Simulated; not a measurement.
Correlation energies from several functionals, in hartree. Species: Re+ [Xe] 4f14 5d5 6s1; Lr+ [Rn] 5f14 7s2. Method: non-relativistic Kohn-Sham, r2SCAN, spin-polarised, spherical densities, point nucleus; meta-GGA in the generalised Kohn-Sham scheme; computed with a radial shooting solver on a logarithmic mesh with Libxc functionals. Every spin shell is full or empty, so the densities are truly spherical. Functionals are evaluated on that one density, not self-consistently.

functional,Re+,Lr+
PW92,-7.6104,-11.049
Wigner,-3.8547,-5.5403
Chachiyo,-7.5222,-10.939
PBEsol,-4.9854,-7.4090
OP (B88),-3.8560,-5.5958
TPSS,-4.4403,-6.6560
revTPSS,-4.4773,-6.7042
SCAN,-4.4936,-6.7278
r2SCAN,-4.5093,-6.7312
B95,-5.5021,-8.3360
Tao-Mo,-4.3429,-6.5401

Of two timed runs behind this, the shorter took 0.3 s of wall time and the longer 0.36 s, on one thread (processor not recorded).
